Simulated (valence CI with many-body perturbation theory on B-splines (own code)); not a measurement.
**Th XVIII: calculated level list**

Level of theory: configuration interaction combined with many-body perturbation theory (CI+MBPT): five valence electrons over a frozen Dirac-Fock core [Xe] 4f14, a basis of 7 s, 7 p, 8 d, 6 f, 4 g, 1 h functions for each j, with the one-electron correlation potential Σ1, the two-electron term Σ2, the three-electron term Σ3, Breit, model QED; selected CI, second order for the rest (own B-spline code, finite nucleus).

No measured levels were compared; by estimate terms of the open shell hold to 2 to 4 % of their energy, and close levels can change places. Among the levels kept, up to 290 cm⁻¹ of a level comes from second order outside the variational space, and about a tenth of that is noise between levels of different J, which matters for small intervals. The list stops below the first excitations out of the core. Only levels of the ground parity were solved; by the run's estimate the other parity begins above the list, which can be wrong where configurations are misplaced.

Levels 1 to 37 of 37, with energies above the lowest level, (5d3/2^4 5d5/2) J=5/2. "Leading %" is the weight of the configuration and term that name the level; weights of strongly mixed levels are sums over their largest components and can fall short. In the jj column 3d3/2^4 stands for four electrons in 3d with j = 3/2.

| No. | Configuration | Term | J | E (cm⁻¹) | Leading % | Leading jj | g |
| --- | --- | --- | --- | --- | --- | --- | --- |
| 1 | 5d5 | 4P | 5/2 | 0.0 | 29 | 5d3/2^4 5d5/2 (88 %) | 1.415 |
| 2 | 5d5 | 6S | 5/2 | 45946 | 39 | 5d3/2^3 5d5/2^2 (81 %) | 1.324 |
| 3 | 5d5 | 4G | 7/2 | 65842 | 37 | 5d3/2^3 5d5/2^2 (98 %) | 1.163 |
| 4 | 5d5 | 4D | 3/2 | 67849 | 42 | 5d3/2^3 5d5/2^2 (97 %) | 1.207 |
| 5 | 5d5 | 4G | 11/2 | 70383 | 39 | 5d3/2^3 5d5/2^2 (97 %) | 1.126 |
| 6 | 5d5 | 4G | 9/2 | 76045 | 37 | 5d3/2^3 5d5/2^2 (93 %) | 1.149 |
| 7 | 5d5 | 4D | 5/2 | 79591 | 34 | 5d3/2^3 5d5/2^2 (86 %) | 1.140 |
| 8 | 5d5 | 4P | 1/2 | 83066 | 48 | 5d3/2^3 5d5/2^2 (84 %) | 1.800 |
| 9 | 5d5 | 2F | 7/2 | 88495 | 38 | 5d3/2^3 5d5/2^2 (94 %) | 1.090 |
| 10 | 5d5 | 2D | 3/2 | 109750 | 54 | 5d3/2^3 5d5/2^2 (78 %) | 0.784 |
| 11 | 5d5 | 2D | 5/2 | 112140 | 31 | 5d3/2^2 5d5/2^3 (80 %) | 1.263 |
| 12 | 5d5 | 4D | 7/2 | 123440 | 52 | 5d3/2^2 5d5/2^3 (97 %) | 1.220 |
| 13 | 5d5 | 2I | 11/2 | 126680 | 52 | 5d3/2^2 5d5/2^3 (97 %) | 1.084 |
| 14 | 5d5 | 4G | 9/2 | 129190 | 55 | 5d3/2^2 5d5/2^3 (93 %) | 1.149 |
| 15 | 5d5 | 4D | 1/2 | 132400 | 74 | 5d3/2^2 5d5/2^3 (95 %) | 0.569 |
| 16 | 5d5 | 2I | 13/2 | 136510 | 99 | 5d3/2^2 5d5/2^3 (99 %) | 1.076 |
| 17 | 5d5 | 4P | 3/2 | 136720 | 53 | 5d3/2^2 5d5/2^3 (95 %) | 1.193 |
| 18 | 5d5 | 2F | 5/2 | 138620 | 41 | 5d3/2^2 5d5/2^3 (94 %) | 1.016 |
| 19 | 5d5 | 2H | 9/2 | 149120 | 51 | 5d3/2^2 5d5/2^3 (99 %) | 1.111 |
| 20 | 5d5 | 2G | 7/2 | 151510 | 61 | 5d3/2^2 5d5/2^3 (98 %) | 0.992 |
| 21 | 5d5 | 4F | 5/2 | 153320 | 61 | 5d3/2^2 5d5/2^3 (96 %) | 1.047 |
| 22 | 5d5 | 2D | 3/2 | 156620 | 88 | 5d3/2^2 5d5/2^3 (79 %) | 0.844 |
| 23 | 5d5 | 4P | 1/2 | 163440 | 36 | 5d3/2^2 5d5/2^3 (74 %) | 1.812 |
| 24 | 5d5 | 2G | 7/2 | 164720 | 43 | 5d3/2^2 5d5/2^3 (92 %) | 1.049 |
| 25 | 5d5 | 2G | 9/2 | 177220 | 73 | 5d3/2^2 5d5/2^3 (93 %) | 1.106 |
| 26 | 5d5 | 4P | 5/2 | 188970 | 35 | 5d3/2 5d5/2^4 (87 %) | 1.265 |
| 27 | 5d5 | 2P | 3/2 | 199470 | 70 | 5d3/2^2 5d5/2^3 (93 %) | 1.181 |
| 28 | 5d5 | 2F | 7/2 | 203340 | 30 | 5d3/2 5d5/2^4 (98 %) | 1.194 |
| 29 | 5d5 | 2D | 5/2 | 203760 | 67 | 5d3/2^2 5d5/2^3 (76 %) | 1.135 |
| 30 | 5d5 | 2H | 11/2 | 208400 | 58 | 5d3/2 5d5/2^4 (98 %) | 1.073 |
| 31 | 5d5 | 2D | 3/2 | 208480 | 31 | 5d3/2 5d5/2^4 (92 %) | 0.971 |
| 32 | 5d5 | 2G | 9/2 | 218610 | 61 | 5d3/2 5d5/2^4 (92 %) | 1.115 |
| 33 | 5d5 | 2D | 5/2 | 225360 | 66 | 5d3/2 5d5/2^4 (79 %) | 1.115 |
| 34 | 5d5 | 2G | 7/2 | 229490 | 59 | 5d3/2 5d5/2^4 (94 %) | 0.998 |
| 35 | 5d5 | 2P | 1/2 | 242550 | 60 | 5d3/2 5d5/2^4 (84 %) | 1.150 |
| 36 | 5d5 | 2D | 3/2 | 266890 | 76 | 5d3/2 5d5/2^4 (91 %) | 0.875 |
| 37 | 5d5 | 2D | 5/2 | 284640 | 48 | 5d5/2^5 (88 %) | 1.155 |

The ionisation energy to 5d4 3P_0 of the next ion comes out as 389.55 eV (NIST: 389 ± 3 eV (theoretical)). All 37 levels together are meant to be complete up to 566450 cm⁻¹.

Run time: the run behind this took 8.2 min on one thread of Arm Neoverse V2. The host was shared with other jobs.
